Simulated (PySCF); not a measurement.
Magnetic shielding above rings: a mixed set.

NICS is the negative of the GIAO shielding at a point without a nucleus: at the ring centre (0) and 1 Å above and below it (1); zz is the component along the ring normal. Level: GIAO PBE0/pcSseg-1 (PySCF, non-relativistic, gas phase) on the GFN2-xTB geometries, one conformer each. Atom numbers follow the mapped SMILES.

Task: Order these rings by mean NICS(1)zz, lowest (most negative) first (ppm).
A. ring P3–C4–C5–O6–C7–C8 in `[SiH3:1][CH2:2][P:3]1[CH2:4][CH2:5][O:6][CH2:7][CH2:8]1`
B. ring C4–C5–C6–P7–C8–C9 in `[CH3:1][C:2](=[O:3])[c:4]1[cH:5][cH:6][p:7][cH:8][cH:9]1`
C. ring C3–C4–C5–C6–C7–C8 in `[O:1]=[C:2]([c:3]1[cH:4][cH:5][cH:6][cH:7][cH:8]1)[C:9]([F:10])([F:11])[F:12]`
D. ring C2–C3–C4–Si6–C7 in `[O:1]=[C:2]1[CH:3]=[C:4]([F:5])[SiH2:6][CH2:7]1`
E. ring C2–C5–C7–C8–C9 in `[CH3:1][C:2]1([C:3]#[N:4])[C:5](=[O:6])[CH:7]=[CH:8][C:9]1=[O:10]`
F. ring P2–C4–C5–Si6–C7–C8 in `[CH3:1][P:2]1(=[O:3])[CH2:4][CH2:5][SiH2:6][CH2:7][CH2:8]1`
G. ring C3–P4–C5–O7–C8 in `[CH:1]#[C:2][c:3]1[p:4][c:5]([CH3:6])[o:7][c:8]1[CH3:9]`

Result: C (-27.0), B (-25.9), G (-20.6), E (-3.5), D (-1.9), A (3.1), F (5.0).

```tsv
SMILES	ring	NICS(0)	NICS(1)	NICS(1)zz	HOMA	rms pucker (Å)	ring atoms with four or more neighbours
O=C(c1ccccc1)C(F)(F)F	6-membered carbocycle; formal bonds all aromatic	-7.9	-11.0	-27.0	0.98	0.00	0
CC(=O)c1ccpcc1	6-membered ring with P; formal bonds all aromatic	-7.0	-10.6	-25.9	0.92	0.00	0
C#Cc1pc(C)oc1C	5-membered ring with O and P; formal bonds all aromatic	-10.3	-9.8	-20.6	0.39	0.00	0
CC1(C#N)C(=O)C=CC1=O	5-membered carbocycle; formal bonds 1 double, 4 single	5.5	-2.7	-3.5	–	0.07	1
O=C1C=C(F)[SiH2]C1	5-membered ring with Si; formal bonds 1 double, 4 single	-0.8	-3.0	-1.9	–	0.05	2
[SiH3]CP1CCOCC1	6-membered ring with O and P; formal bonds all single	-2.9	-2.3	3.1	–	0.28	4
CP1(=O)CC[SiH2]CC1	6-membered ring with P and Si; formal bonds all single	-1.3	-1.8	5.0	–	0.30	6
```

NICS(0) gives another order. The isotropic NICS(1) gives another order. HOMA uses Krygowski's 1993 parameters; it is left out where a ring has a four-coordinate atom, a triple bond, no multiple bond or a kind of bond without parameters. NICS(1) and NICS(1)zz are means over the two faces.

Timing: 7 timed runs behind this (PBE0/pcSseg-1 NMR shielding; inputs of 12 to 21 atoms) took 21 s to 1.9 min of wall time each (median 40 s), on one thread of various AMD EPYC and Arm Neoverse processors (where recorded). Some hosts were shared, so the times are rough.
